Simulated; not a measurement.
**Telling isomers of CH5BBe apart by their spectra**

These gas-phase data were calculated for one isomer of CH5BBe at BLYP-D3(BJ)/def2-SVP (harmonic, unscaled wavenumbers; equilibrium rotational constants with average atomic masses):

| Item | Value |
| --- | --- |
| rotational constants | 44.6, 7.353, 6.565 GHz |
| all wavenumbers above 1500 cm⁻¹ | 3030, 2974, 2864, 2441, 2090 |
| dipole moment | 0.88 D (PBE0/def2-TZVPD) |

Candidates:

(1) `[BeH][CH2]B`, a singlet
(2) `[BeH][BH]C`, a singlet

Q: Which structure fits?

A: Candidate (2). 3 modes lie between 2750 and 3290 cm⁻¹, one for each C–H bond, while (1) has 2.

The same quantities for all candidates:

|  | rotational constants (GHz) | wavenumbers above 1500 cm⁻¹ | dipole (D) | E above the lowest, BLYP-D3(BJ)/def2-SVP (kcal/mol) |
| --- | --- | --- | --- | --- |
| (1) | 31.37, 10.39, 8.873 | 2991, 2921, 2557, 2483, 2156 | 1.21 | 0.0 |
| (2) | 44.6, 7.353, 6.565 | 3030, 2974, 2864, 2441, 2090 | 0.88 | 20.5 |

Each candidate is one conformer. Programs: an electronic-structure code.

Timing: 6 timed runs behind this (inputs of 8 atoms) took 6.9 s to 1.7 min of wall time each (median 33 s), on one thread of AMD EPYC (Zen 3). The hosts were shared with other jobs. The program was a development build.
